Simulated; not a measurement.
`CN[SiH2]F` → CH₃NH₂ + `F[SiH]`  (silylene formation by 1,1-elimination)

Computed with an electronic-structure code on PBE0-D4/def2-TZVP structures; ΔE is electronic, products minus reactants. CCSD(T)/CBS adds triple-zeta CCSD(T) − MP2 to the extrapolated MP2 energy (def2 sets, frozen cores). This one scheme is used for every species. Functionals use def2-TZVPP. B3LYP here is the variant with VWN-RPA as its local correlation; programs differ in this. HSE06 is defined as in plane-wave codes. One conformer a species, not always the lowest.

`CN[SiH2]F`:

Z-matrix (Å, degrees):
```
C
N 1 1.449
H 1 1.096 2 112.9
H 1 1.094 2 111.2 3 122.0
H 1 1.092 2 109.4 3 -119.7
Si 2 1.693 1 125.5 3 98.3
H 2 1.007 1 113.9 3 -65.7
F 6 1.606 2 114.8 1 -76.1
H 6 1.481 2 108.5 1 41.1
H 6 1.480 2 108.0 1 165.7
```

CH₃NH₂:

Z-matrix (Å, degrees):
```
C
N 1 1.453
H 1 1.092 2 109.4
H 1 1.100 2 115.4 3 -121.6
H 1 1.092 2 109.4 3 116.8
H 2 1.012 1 110.6 3 62.6
H 2 1.012 1 110.6 3 -179.3
```

`F[SiH]`:

Cartesian coordinates in Å:
```
F 0.006 0.900 -0.855
Si -0.651 -0.253 0.061
H 0.645 -0.647 0.794
```

```csv
level,ΔE (kcal/mol),difference from CCSD(T)/CBS
PBE-D4,64.2,-2.4
revPBE-D4,63.2,-3.4
BLYP-D4,61.3,-5.3
r2SCAN-D4,70.5,3.9
B97M-V,65.3,-1.3
PBE0-D4,67.7,1.1
B3LYP-D4,64.8,-1.8
r2SCAN0-D4,71.8,5.2
HSE06-D4,67.6,1.0
BHLYP-D4,68.8,2.2
CAM-B3LYP-D4,67.4,0.8
ωB97X-V,68.3,1.7
ωB97M-V,64.7,-1.9
B2PLYP,65.2,-1.4
PBE-QIDH,70.4,3.8
PBE,62.3,-4.3
revPBE,58.2,-8.4
BLYP,57.3,-9.3
r2SCAN,70.0,3.4
B3LYP,61.8,-4.8
r2SCANh,70.5,3.9
r2SCAN0,71.2,4.6
HSE06,66.1,-0.5
BHLYP,66.5,-0.1
CAM-B3LYP,65.8,-0.8
RPA@PBE/def2-TZVPP,60.5,-6.1
HF/def2-SVP,64.2,-2.4
MP2/def2-SVP,67.8,1.2
CCSD(T)/def2-SVP,62.5,-4.1
HF/def2-TZVPP,65.2,-1.4
MP2/def2-TZVPP,70.0,3.4
SCS-MP2/def2-TZVPP,67.5,0.9
CCSD/def2-TZVPP,64.8,-1.8
CCSD(T)/def2-TZVPP,65.3,-1.3
HF/def2-QZVPP,65.3,-1.3
MP2/def2-QZVPP,70.8,4.2
SCS-MP2/def2-QZVPP,68.4,1.8
HF/CBS(def2),65.3,-1.3
MP2/CBS(def2),71.4,4.8
CCSD/CBS(def2),66.2,-0.4
CCSD(T)/CBS,66.6,0
```

**Question.** What do rigid-rotor, harmonic-oscillator terms from PBE0-D4/def2-TZVP frequencies (298.15 K, 1 bar) make of the CCSD(T)/CBS value? (Estimate.)

**Answer.** The program gave: ΔZPE = -1.5 kcal/mol, ΔH = +66.0 kcal/mol, ΔS = 162 J/(mol·K), ΔG = +54.4 kcal/mol.

Largest T1 diagnostic among the species: 0.015.

Leaving LDA and LC-ωPBE aside and taking each functional with its dispersion term where it has one, the values spread over 10.5 kcal/mol, from BLYP-D4 to r2SCAN0-D4. LDA lies +9.5 kcal/mol from PBE without D4. The D4 term adds +3.0 kcal/mol with B3LYP and +1.6 kcal/mol with PBE0; it sums over pairs of atoms, weighted by their polarisabilities, and B3LYP, whose exchange is more repulsive, gets the larger term.

CCSD(T)/CBS has its own doubt, a few kJ/mol and more with outer-core shells, so smaller differences from it don't rank the levels.

Wall-clock times of runs on species here (3 to 10 atoms): CCSD(T)/def2-SVP single point (3 runs), 0.2 to 6 s each; PBE0-D4/def2-TZVPP single point (3 runs), 0.4 to 3.2 s each; B3LYP-D4/def2-TZVPP single point (3 runs), 0.5 to 7 s each; wB97X-V/def2-TZVPP single point (3 runs), 1.1 to 13 s each; CCSD(T)/def2-QZVPP single point, 4.4 s; PBE0-D4/def2-TZVP vibrational analysis (3 runs), 3.7 s to 3.2 min each. They ran on 2 threads of AMD EPYC 7R13 (where recorded). Some hosts were shared with other jobs. The program was a development build.
